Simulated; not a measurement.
Results of a calculation; reference values are marked as such.
Polarisability of neutral thorium, [Rn] 6d2 7s2, at imaginary frequency. Code: a radial shooting solver on a logarithmic mesh with Libxc functionals. Model: scalar-relativistic Kohn-Sham, LB94 model potential, spin-unpolarised, spherical densities, finite nucleus; Fermi nuclear charge, rms radius 5.7848 fm. Response by self-consistent Sternheimer equations with the Hartree and adiabatic LDA kernel, the relativistic mass of each level held fixed and spin-orbit coupling left out.

w (hartree)  alpha1(iw) (bohr^3)
0.00266                    119.1
0.0143                     118.2
0.0360                     113.6
0.0697                     101.1
0.118                      80.49
0.186                      57.41
0.280                      38.14
0.413                      24.52
0.605                      15.51
0.892                      9.552
1.35                       5.558
2.12                       2.960
3.59                       1.385
6.94                      0.5057
17.5                      0.1134

Static values: alpha1 = 119.2 bohr^3 (17.66 angstrom^3; uncoupled 216.8). C6 = 2009, triple-dipole C9 = 167400 atomic units. One-pole (London) frequency 4 C6 / (3 alpha1^2) = 0.189 hartree, against 0.238 for minus the highest occupied eigenvalue. Recommended static value: 217 bohr^3 (Schwerdtfeger and Nagle, 2023 table).

Beside tabulated values, note that spin-unpolarised runs miss the spin-polarisation part of the exchange energy of open shells.

The calculation behind this took 1.9 s (wall time) on one thread (processor not recorded).
